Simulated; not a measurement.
PBE exchange is replaced step by step with exact exchange (0 % is PBE, 25 % PBE0; no dispersion term), basis def2-TZVP. System: the cluster TeAs₂⁺. The state is a doublet with charge 1. Geometry: PBE-D4/def2-TZVP, each spin state at its own.

Geometry of the doublet:

Cartesian coordinates in Å:
```
As -0.450 1.300 0.175
As 1.183 -0.055 -0.722
Te -0.733 -1.246 0.548
```

In the def2 sets Te takes a core potential; there is no spin–orbit coupling. The structure comes from a short search, and lower isomers may exist.

HOMO and LUMO are taken over both spins.

```json
{"exact exchange (%)": "0", "HOMO (eV)": "-10.81", "LUMO (eV)": "-9.99", "gap (eV)": "0.82", "⟨S²⟩": "0.753", "quartet − doublet (kJ/mol)": "201.2"}
{"exact exchange (%)": "5", "HOMO (eV)": "-11.01", "LUMO (eV)": "-9.84", "gap (eV)": "1.17", "⟨S²⟩": "0.753", "quartet − doublet (kJ/mol)": "198.9"}
{"exact exchange (%)": "15", "HOMO (eV)": "-11.40", "LUMO (eV)": "-9.53", "gap (eV)": "1.86", "⟨S²⟩": "0.754", "quartet − doublet (kJ/mol)": "194.2"}
{"exact exchange (%)": "25", "HOMO (eV)": "-11.79", "LUMO (eV)": "-9.22", "gap (eV)": "2.56", "⟨S²⟩": "0.755", "quartet − doublet (kJ/mol)": "189.4"}
{"exact exchange (%)": "35", "HOMO (eV)": "-12.17", "LUMO (eV)": "-8.91", "gap (eV)": "3.27", "⟨S²⟩": "0.757", "quartet − doublet (kJ/mol)": "184.5"}
{"exact exchange (%)": "50", "HOMO (eV)": "-12.75", "LUMO (eV)": "-8.43", "gap (eV)": "4.32", "⟨S²⟩": "0.759", "quartet − doublet (kJ/mol)": "177.0"}
```

(1) Fit a straight line to the column «quartet − doublet (kJ/mol)» against the share of exact exchange and predict its value at 10 %.

## Answers

(1) With x = exact exchange (%) and y = quartet − doublet (kJ/mol): mean x = 21.67, mean y = 190.9; Σ(x − x̄)(y − ȳ) = -862.7, Σ(x − x̄)² = 1783; slope b = -0.4838, intercept a = ȳ − b·x̄ = 201.4. The residuals of the fitted rows reach 0.2. At x = 10 the line gives 201.4 + (-0.4838 × 10) = 196.6; the run gave 196.6, the same within rounding.

Run times: 14 timed runs behind this (inputs of 3 atoms) took 3.9 to 15 s of wall time each (median 8.3 s), on 2 threads of Arm Neoverse V1. Launch command: `dft run in.yaml --threads 2 --pin off --events-out ev --progress --plain --max-ram 4352MiB`. The hosts were shared, and the program was a development build.
